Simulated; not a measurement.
Species: [Ta(NH2)(CH3)4] (charge 0, multiplicity 1), formula C$_{4}$H$_{14}$NTa.

Question: How many basis functions does the program with frozen-core CCSD(T)/def2-TZVPP // r2SCAN-D4/def2-SVP use, how many core orbitals are frozen, and how many electrons are correlated?

Answer: 407 basis functions and 5 frozen orbitals, which leaves 48 correlated electrons. Core time is of the order of hours.
